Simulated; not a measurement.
Starting geometry of a relaxation: C2H3FSi, drawn as FC#C[SiH3].

```xyz
7

C      0.4412     0.5592    -0.0152
C      1.1875     1.5052    -0.0408
F      2.0126     2.5509    -0.0691
Si    -0.6831    -0.8659     0.0235
H     -0.7504    -1.3989     1.3922
H     -0.1833    -1.9081    -0.8855
H     -2.0245    -0.4424    -0.4052
```
Charge 0, spin multiplicity 1.

The numbers are results of B3LYP (VWN5)/def2-TZVP, restricted, not measurements.

After 5 energy evaluations the energy has fallen by 1.86 kcal/mol and the intended bonds are there. The end point (C3v): minimum.

Final geometry:
```xyz
7

C      0.4498     0.5701    -0.0155
C      1.1950     1.5147    -0.0410
F      1.9847     2.5156    -0.0682
Si    -0.6780    -0.8594     0.0233
H     -0.7468    -1.3970     1.3999
H     -0.1765    -1.9090    -0.8908
H     -2.0282    -0.4350    -0.4078
```

Another start of this set ends 56.6 kcal/mol lower at this level (bonds 1 C–C, 3 C–H, 1 C–Si, 1 F–Si; Cs). Bonds are judged by distance (1.2 times the sum of covalent radii, 1.32 for bridging hydrogen, 1.5 where pieces are held stiffly; atoms across a flat four-ring of two O, N, S or halogen bridges, and doubly bridged s-block atoms, are not joined).
